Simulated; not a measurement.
Two members of one family (Series AuX(CO)), computed with an electronic-structure code in the gas phase; def2 core potentials for Au, no spin–orbit coupling. The two geometries come from different levels. Binding counts from free atoms in the multiplicity of their measured ground term, without zero-point energy. Names give formal oxidation states. A dash marks a value that wasn't run or was left out as unsound. The structures are stationary points that may keep the symmetry of their start. Remarks come from the PBE and PBE0 runs and from stability tests at other levels; not every state was tested. HOMO above LUMO (over both spins in singlets and doublets, within one spin in higher multiplets; at PBE or PBE0), or a gap under 0.15 eV within one spin, warns that the state may not be the lowest or that an electron is smeared out.

First: Au(CO)(CN) (singlet, charge 0, PBE-D4/def2-SVP geometry).

| atom | x (Å) | y (Å) | z (Å) |
| --- | --- | --- | --- |
| Au1 | 0.018 | 0.014 | -0.008 |
| C2 | 1.508 | 1.128 | -0.560 |
| O3 | 2.386 | 1.786 | -0.885 |
| C4 | -1.505 | -1.126 | 0.559 |
| N5 | -2.408 | -1.802 | 0.893 |

```csv
level,HOMO (eV),LUMO (eV),gap (eV),vertical IE (eV),vertical triplet (eV),binding per atom (eV)
PBE-D4/def2-TZVP,-7.77,-3.95,3.81,10.91,4.52,5.27
r2SCAN-D4/def2-TZVP,-7.99,-3.81,4.18,11.04,4.62,4.98
r2SCANh-D4/def2-TZVP,-8.43,-3.47,4.96,–,–,4.87
B3LYP-D4/def2-TZVP,-8.69,-3.30,5.39,–,–,4.90
PBE0-D4/def2-TZVP,-8.92,-3.05,5.88,11.14,4.72,4.95
```

Metal–donor distances: 2 × C 1.94 to 1.98 Å. Remarks: gap within one spin near zero at PBE or PBE0 (triplet).

Second: Au(CO)Me (singlet, charge 0, PBE0-D4/def2-SVP geometry).

Cartesian coordinates in Å:
```
Au -0.4838 -0.0302 0.3800
C -2.0288 -0.1334 1.5870
O -2.9207 -0.1953 2.2818
C 1.1254 0.0746 -0.8796
H 2.0633 -0.1335 -0.3403
H 1.2097 1.0765 -1.3314
H 1.0348 -0.6586 -1.6975
```

Q: Estimate the same table for the second.

A: 
```
               level  HOMO (eV)  LUMO (eV)  gap (eV)  vertical IE (eV)  vertical triplet (eV)  binding per atom (eV)
    PBE-D4/def2-TZVP      -6.44      -2.81      3.62              9.56                   4.29                   4.22
 r2SCAN-D4/def2-TZVP      -6.62      -2.63      3.99              9.53                   4.28                   4.11
r2SCANh-D4/def2-TZVP      -7.00      -2.29      4.71                 –                      –                   4.06
  B3LYP-D4/def2-TZVP      -7.24      -2.14      5.10                 –                      –                   4.04
   PBE0-D4/def2-TZVP      -7.41      -1.88      5.53              9.47                   4.22                   4.07
```

Metal–donor distances: 2 × C 1.96 to 2.05 Å.

Wall times: B3LYP-D4/def2-TZVP single point (2 runs, 5 to 7 atoms), 1.2 s each; r2SCANh-D4/def2-TZVP single point (2 runs, 5 to 7 atoms), 2 to 2.4 s each; PBE-D4/def2-TZVP single point (6 runs, 5 to 7 atoms), 0.9 to 40 s each; PBE0-D4/def2-TZVP single point (6 runs, 5 to 7 atoms), 1.1 to 25 s each; PBE-D4/def2-SVP relaxation (5 atoms), 4.7 s; r2SCAN-D4/def2-TZVP single point (6 runs, 5 to 7 atoms), 1.8 to 74 s each; PBE0-D4/def2-SVP relaxation (7 atoms), 14 s. They ran on 4 threads of AMD EPYC 7B13 or Arm Neoverse V2. Launch command: `dft run in.yaml --threads 4 --pin off --events-out ev --progress --plain --max-ram 3916MiB`. The times give a sense of scale, and aren't a controlled comparison. The hosts were shared, so the times are rough. The program was a development build.
